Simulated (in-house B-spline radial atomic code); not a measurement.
Checks on a self-consistent run for Np, [Rn] (5f5/2)1 (5f7/2)3 (6d3/2)1 7s1 (9p3/2)1. Level of theory: Dirac-Hartree-Fock, average of the jj configuration, Fermi nucleus of rms radius 5.74355 fm; calculated with an all-electron radial atomic-structure program (B-spline basis).

```tsv
orbital	q	ε (Eh)	<1/r>	<r²>	small-component weight
1s1/2	2	-4393.25225	124.821	0.000254096	0.13054
2s1/2	2	-831.08781	31.643	0.0037341	0.03085
2p1/2	2	-800.72176	31.5647	0.00257275	0.030973
2p3/2	4	-652.12465	23.0635	0.00373342	0.026089
3s1/2	2	-213.85828	11.5129	0.0241212	0.010625
3p1/2	2	-200.07159	11.4094	0.021688	0.010571
3p3/2	4	-165.39118	9.16978	0.0277627	0.0091527
3d3/2	4	-143.71803	9.05282	0.0208651	0.0090078
3d5/2	6	-136.78193	8.60435	0.0224817	0.0086506
4s1/2	2	-56.70962	4.92284	0.111598	0.0038461
4p1/2	2	-50.43312	4.81171	0.111325	0.0037463
4p3/2	4	-41.22818	4.06751	0.137561	0.0032389
4d3/2	4	-31.20926	3.8818	0.136785	0.0030167
4d5/2	6	-29.51101	3.72526	0.14521	0.0028853
4f5/2	6	-16.29720	3.44928	0.138481	0.0025215
4f7/2	8	-15.86671	3.39153	0.142538	0.0024687
5s1/2	2	-13.36905	2.16434	0.482979	0.0012096
5p1/2	2	-10.81484	2.05584	0.523862	0.0011206
5p3/2	4	-8.63333	1.78455	0.645903	0.00094647
5d3/2	4	-4.74622	1.56508	0.815795	0.00075668
5d5/2	6	-4.45555	1.50217	0.873402	0.0007107
5f5/2	1	-0.56078	0.982026	2.25016	0.00032906
5f7/2	3	-0.53357	0.964872	2.31352	0.00031883
6s1/2	2	-2.39033	0.906944	2.3952	0.00028899
6p1/2	2	-1.56824	0.808309	2.97722	0.00023446
6p3/2	4	-1.17768	0.697173	3.83498	0.00018224
6d3/2	1	-0.35758	0.440692	9.72484	7.0714e-05
7s1/2	1	-0.36561	0.318398	17.1322	3.8079e-05
9p3/2	1	-0.02738	0.0493414	799.063	1.355e-06
```

Electron-electron repulsion V_ee = 10253.0397 hartree.

(1) What total energy follows from the eigenvalues?

(2) Does the Dirac virial theorem hold?

(3) What diamagnetic shielding (Lamb formula) and susceptibility (Langevin formula) do the radii give?

Results:

(1) The eigenvalues count the repulsion twice, so E = Σqε - V_ee = -18593.588 - 10253.040 = -28846.628 hartree; the run printed -28846.628.

(2) For a point nucleus E = -2c²Σq·w, with w the small-component weight. Here Σq·w = 0.76732 and c = 137.0360, so the ratio E/(-2c²Σq·w) is 1.000969; the finite nucleus accounts for the departure from 1.

(3) σ = (α²/3)Σq<1/r> = 801.875/(3·137.036²) = 14234 ppm, and χ = -0.79199×10⁻⁶·Σq<r²> = -696.3×10⁻⁶ cm³/mol with Σq<r²> = 879.13 bohr². Both are non-relativistic formulas without the paramagnetism of open shells; for so heavy an element the full relativistic shielding is larger by tens of per cent and can be twice as large.

Cost: the calculation behind this took 6.6 s of wall time on one thread (processor not recorded).
